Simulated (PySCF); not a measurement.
Al(H)2(Cl)(OMe2) (C2H8AlClO), SMILES COC.[AlH2][Cl] (of its parts, which are bonded in the computed structure), neutral, multiplicity 1.

Geometry optimised at ωB97X-D3(BJ)/def2-SVP. The structure was generated by enumeration; whether it is a known compound was not checked.

Level of theory: TDA-ωB97X/def2-SVPD (PySCF).

Vertical excitations. The molecule is in vacuum.

**Question.** Give excitation energies, oscillator strengths and character. (An estimate is asked for; the answer gives what the named calculation found.)

**Answer.** 
```csv
state,energy (eV),λ (nm),f,main pairs
S1,7.02,177,0.018,"HOMO→LUMO+1 58 %, HOMO→LUMO 23 %"
S2,7.59,163,0.009,HOMO→LUMO+2 71 %
S3,7.97,156,0.080,"HOMO→LUMO 49 %, HOMO→LUMO+1 30 %"
S4,8.36,148,0.058,"HOMO−1→LUMO+1 56 %, HOMO−1→LUMO+2 10 %"
S5,8.52,145,0.056,"HOMO−2→LUMO+1 54 %, HOMO−2→LUMO 11 %"
S6,8.70,143,0.167,"HOMO−3→LUMO+1 33 %, HOMO−3→LUMO 9 %, HOMO−4→LUMO 8 %, HOMO−2→LUMO+2 8 %"
S7,8.80,141,0.085,"HOMO−1→LUMO+2 43 %, HOMO−1→LUMO 22 %, HOMO−1→LUMO+3 8 %"
S8,8.87,140,0.241,"HOMO−2→LUMO+2 23 %, HOMO−3→LUMO+1 19 %, HOMO−3→LUMO 9 %, HOMO−2→LUMO 8 %"
S9,8.96,138,0.165,"HOMO→LUMO+5 23 %, HOMO−4→LUMO 13 %, HOMO−4→LUMO+1 7 %, HOMO−2→LUMO+1 6 %"
S10,9.15,135,0.217,"HOMO→LUMO+3 16 %, HOMO→LUMO+6 11 %, HOMO−3→LUMO+2 11 %, HOMO−1→LUMO 11 %"
T1,6.66,186,0,"HOMO→LUMO+1 57 %, HOMO→LUMO 17 %"
T2,7.30,170,0,"HOMO→LUMO+2 63 %, HOMO→LUMO+5 11 %"
T3,7.85,158,0,"HOMO→LUMO 41 %, HOMO→LUMO+1 24 %"
T4,7.88,157,0,"HOMO−1→LUMO+1 31 %, HOMO−3→LUMO+1 17 %, HOMO−3→LUMO 7 %, HOMO−1→LUMO 6 %"
```
Triplets are in the Tamm–Dancoff approximation.
